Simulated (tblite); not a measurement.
Species: C5H6NOSe (doublet state).
Numbering: `[O:1]=[C:2][NH:3][C:4]1=[CH:5][CH2:6][CH2:7][Se:8]1` (hydrogens: H9 on N3; H10 on C5; H11, H12 on C6; H13, H14 on C7)
Bond orders are those of one Lewis drawing.

Computed with GFN2-xTB (tblite), gas phase: L-BFGS steps from a force-field or distance-geometry start until the largest atomic force falls under 0.01 eV/Å.

Step 5: E = -648.3223 eV
```
atom  x, y, z in Å  |  force x, y, z in eV/Å
O1      2.3584    1.8851    0.6586    0.013   0.404   0.052
C2      2.8290    0.8340    0.3412    0.195  -0.227   0.009
N3      2.2356   -0.2433   -0.1709   -0.055   0.370  -0.087
C4      0.8404   -0.2030   -0.3033   -0.179   0.204  -0.365
C5     -0.0408   -0.9739    0.3111   -0.221  -0.466   0.420
C6     -1.4852   -0.6896    0.0524   -0.486  -0.090   0.142
C7     -1.6280    0.8007   -0.2176    0.024  -0.004   0.061
Se8    -0.0379    1.2061   -1.3468    0.037   0.025   0.359
H9      2.7690   -1.0681   -0.3830   -0.021  -0.179  -0.033
H10     0.2337   -1.7698    0.9923    0.018   0.041  -0.149
H11    -2.1193   -1.0124    0.8970    0.216   0.118  -0.329
H12    -1.8143   -1.2076   -0.8582    0.031  -0.217   0.175
H13    -1.5660    1.3881    0.7012    0.230   0.041  -0.011
H14    -2.5752    1.0532   -0.6960    0.198  -0.021  -0.244
```

Step 6: E = -648.3460 eV
```
atom  x, y, z in Å  |  force x, y, z in eV/Å
O1      2.3717    1.8954    0.6588    0.065   0.138  -0.026
C2      2.8203    0.8309    0.3434    0.080  -0.035   0.038
N3      2.2205   -0.2372   -0.1814    0.193   0.259  -0.070
C4      0.8248   -0.2016   -0.3156   -0.253  -0.132   0.005
C5     -0.0489   -0.9833    0.3174    0.047   0.092  -0.022
C6     -1.4920   -0.6945    0.0597   -0.285  -0.030   0.046
C7     -1.6192    0.7955   -0.2211   -0.064   0.020   0.090
Se8    -0.0245    1.2206   -1.3362   -0.092  -0.062   0.335
H9      2.7673   -1.0626   -0.3801   -0.182  -0.059  -0.005
H10     0.2335   -1.7722    0.9905    0.085  -0.127  -0.017
H11    -2.1242   -1.0188    0.8999    0.134   0.152  -0.256
H12    -1.8087   -1.2138   -0.8495   -0.073  -0.268   0.074
H13    -1.5595    1.3863    0.6922    0.227   0.072   0.100
H14    -2.5616    1.0548   -0.7002    0.119  -0.021  -0.293
```

Step 7: E = -648.3603 eV
```
atom  x, y, z in Å  |  force x, y, z in eV/Å
O1      2.3793    1.9017    0.6580    0.080   0.043  -0.039
C2      2.8182    0.8308    0.3459    0.029   0.045   0.027
N3      2.2168   -0.2300   -0.1878    0.098   0.084  -0.092
C4      0.8124   -0.2034   -0.3211    0.157  -0.055   0.057
C5     -0.0522   -0.9855    0.3196   -0.077   0.039   0.004
C6     -1.4995   -0.6970    0.0633    0.040   0.040  -0.139
C7     -1.6168    0.7935   -0.2208   -0.097   0.017   0.088
Se8    -0.0204    1.2256   -1.3248   -0.129  -0.044   0.243
H9      2.7633   -1.0617   -0.3791   -0.257   0.052   0.027
H10     0.2352   -1.7758    0.9895    0.075  -0.114  -0.030
H11    -2.1240   -1.0189    0.8966   -0.045   0.089  -0.031
H12    -1.8076   -1.2218   -0.8441   -0.118  -0.255   0.033
H13    -1.5521    1.3869    0.6901    0.171   0.058   0.123
H14    -2.5532    1.0551   -0.7077    0.072   0.002  -0.271
```

Step 8: E = -648.3726 eV
```
atom  x, y, z in Å  |  force x, y, z in eV/Å
O1      2.3856    1.9076    0.6568    0.108  -0.054  -0.054
C2      2.8194    0.8324    0.3487   -0.048   0.101   0.003
N3      2.2162   -0.2229   -0.1941   -0.001   0.010  -0.074
C4      0.8067   -0.2052   -0.3243    0.254  -0.065   0.175
C5     -0.0562   -0.9876    0.3227    0.011   0.092  -0.077
C6     -1.5047   -0.6978    0.0625    0.224   0.031  -0.176
C7     -1.6177    0.7929   -0.2181   -0.075   0.017   0.044
Se8    -0.0209    1.2272   -1.3109   -0.090   0.022   0.111
H9      2.7553   -1.0615   -0.3782   -0.233   0.078   0.043
H10     0.2379   -1.7802    0.9874    0.041  -0.104  -0.035
H11    -2.1239   -1.0161    0.8924   -0.177   0.029   0.137
H12    -1.8096   -1.2332   -0.8394   -0.130  -0.199  -0.002
H13    -1.5429    1.3888    0.6917    0.072   0.010   0.100
H14    -2.5459    1.0552   -0.7194    0.043   0.032  -0.197
```

**Question.** Estimate the geometry and energy of step 9. (The exact step hangs on the optimiser's Hessian estimate; all steps are aligned on step 8, rigid shifts and turns removed.)

**Answer.** E = -648.3826 eV, largest force 0.296 eV/Å
```
atom  x, y, z in Å  |  force x, y, z in eV/Å
O1      2.3928    1.9132    0.6549    0.108  -0.089  -0.051
C2      2.8202    0.8341    0.3507   -0.054   0.146  -0.011
N3      2.2153   -0.2150   -0.2008   -0.048  -0.081  -0.050
C4      0.8056   -0.2080   -0.3239    0.229   0.043   0.183
C5     -0.0584   -0.9885    0.3244    0.065   0.019  -0.063
C6     -1.5069   -0.6986    0.0596    0.216  -0.026  -0.090
C7     -1.6197    0.7927   -0.2149   -0.027   0.010  -0.014
Se8    -0.0228    1.2294   -1.2963   -0.015   0.080  -0.013
H9      2.7443   -1.0606   -0.3767   -0.161   0.060   0.050
H10     0.2408   -1.7856    0.9843   -0.007  -0.065  -0.064
H11    -2.1265   -1.0128    0.8903   -0.182   0.011   0.168
H12    -1.8138   -1.2473   -0.8350   -0.108  -0.109  -0.004
H13    -1.5333    1.3905    0.6949   -0.042  -0.051   0.055
H14    -2.5383    1.0559   -0.7337    0.026   0.053  -0.097
```

The energy changes by -0.0099 eV. The first-order estimate −F·Δx gives -0.0144 eV and the mean of the old and new forces, exact on a quadratic surface, -0.0099 eV. The step makes an angle of 55° with the force vector and moves no atom by more than 0.016 Å.

The cost below is that of the whole relaxation. Hardware: an Arm Neoverse V2 with one thread, no GPU, shared host with 192 logical CPUs at a one-minute load of 149. Cost: 0.63 s of wall time.
